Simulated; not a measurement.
Reactions of CH8AlBSi, SMILES `[BH2][AlH][CH2][SiH3]`.

Isolated molecules relaxed with PBE0-D4/def2-TZVP; ΔE leaves out vibrations. CCSD(T)/CBS adds triple-zeta CCSD(T) − MP2 to the extrapolated MP2 energy (def2 sets, frozen cores). This one scheme is used for every species. DFT in def2-TZVPP. For As, Ga outer-core shells are correlated without core-valence functions, which leaves a few kJ/mol of doubt a bond. Scalar relativity is left out up to krypton. One conformer a species, not always the lowest.

```tsv
reaction	CCSD(T)/CBS(def2) (eV)
`[BH2][AlH][CH2][SiH3]` + `CC(=N)[SiH3]` → `C/C([SiH3])=N\[SiH3]` + `[BH2][AlH][CH3]`	-0.13
`[BH2][AlH][CH2][SiH3]` + H₂ → `[BH2][AlH][CH3]` + SiH₄	-0.09
`[BH2][AlH][CH2][SiH3]` + `C[SiH](F)Cl` → `BC[SiH](F)Cl` + `[AlH2][CH2][SiH3]`	-0.47
`[BH2][AlH][CH2][SiH3]` + `NCS` → `BSCN` + `[AlH2][CH2][SiH3]`	-1.42
`[BH2][AlH][CH2][SiH3]` + `[OH][Ga]([OH])[OH]` → `[OH][Ga]([OH])[O][SiH3]` + `[BH2][AlH][CH3]`	-0.90
`[BH2][AlH][CH2][SiH3]` + CH₄ → `[BH2][AlH][CH3]` + `C[SiH3]`	?
`[BH2][AlH][CH2][SiH3]` + CH₃OH → `[BH2][AlH][CH2]OC` + SiH₄	1.22
`[BH2][AlH][CH2][SiH3]` + `[AsH3]` → `[SiH3]C[AsH2]` + `[BH2][AlH2]`	?
`[BH2][AlH][CH2][SiH3]` + `CC(F)S[SiH3]` → `[SiH3][CH2][AlH][S][SiH3]` + `BC(C)F`	?
`[BH2][AlH][CH2][SiH3]` + `B1CN1` → `[SiH3]N1BC1` + `[BH2][AlH][CH3]`	-0.61
```

**Question.** Fill in the missing values. (An estimate is asked.)

**Answer.** The program gave: `[BH2][AlH][CH2][SiH3]` + CH₄ → `[BH2][AlH][CH3]` + `C[SiH3]`: +0.20 eV; `[BH2][AlH][CH2][SiH3]` + `[AsH3]` → `[SiH3]C[AsH2]` + `[BH2][AlH2]`: +0.43 eV; `[BH2][AlH][CH2][SiH3]` + `CC(F)S[SiH3]` → `[SiH3][CH2][AlH][S][SiH3]` + `BC(C)F`: -2.09 eV.

Largest T1 diagnostic: 0.014, for `[OH][Ga]([OH])[OH]`.

Wall times of runs on species here (2 to 14 atoms): PBE0-D4/def2-TZVPP single point (25 runs), 0.05 to 7.5 s each; PBE0-D4/def2-TZVP vibrational analysis (22 runs), 0.15 s to 5.4 min each. They ran on 2 to 4 threads of various AMD EPYC, Arm Neoverse and Intel Xeon processors (where recorded). Some hosts were shared with other jobs. The program was a development build.
